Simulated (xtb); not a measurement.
C3H9ClSi2, SMILES C/C=C(/[SiH3])[SiH2]Cl. All values are semi-empirical tight-binding results from xtb (GFN2-xTB unless named), good for trends rather than for accurate numbers. Coordinates come from a GFN2-xTB optimisation. The structure was generated by enumeration; whether it is a known compound was not checked. The values are those of a single conformer.

Optimised geometry:

```xyz
15

C      2.4271    -0.8802    -0.0465
C      1.0567    -1.4064    -0.3041
C     -0.0644    -0.7003    -0.4663
Si    -1.7030    -1.5984    -0.7579
Si    -0.1182     1.1866    -0.3948
Cl     0.1472     1.7908     1.5212
H      2.8134    -1.3025     0.8815
H      2.4403     0.2032     0.0310
H      3.0992    -1.1880    -0.8485
H      1.0144    -2.4908    -0.3547
H     -2.2722    -1.1386    -2.0281
H     -1.4657    -3.0423    -0.8150
H     -2.6332    -1.2916     0.3312
H      0.9156     1.8318    -1.2060
H     -1.4356     1.6606    -0.8129
```

```yaml
orbital_gap: 3.94 eV
dipole_moment: 2.11 D
zero_point_energy: 63.3 kcal/mol
G − E(el) at 298.15 K (modified RRHO): 40.8 kcal/mol
static polarisability (D4 model): 107.1 bohr³
solvation energy, GFN2-xTB/ALPB(water): -0.5 kcal/mol
solvation energy, GFN2-xTB/ALPB(dmf): -5.7 kcal/mol
```

Computed atomic charges and the Wiberg bond orders between heavy atoms:
charges (e) C1 -0.11, C2 -0.02, C3 -0.22, Si4 0.45, Si5 0.50, Cl6 -0.27, H7 0.05, H8 0.04, H9 0.05, H10 0.02, H11 -0.11, H12 -0.11, H13 -0.10, H14 -0.08, H15 -0.09. Bond orders C1–C2 1.05, C2–C3 1.91, C3–Si4 0.90, C3–Si5 0.92, Si5–Cl6 1.06.
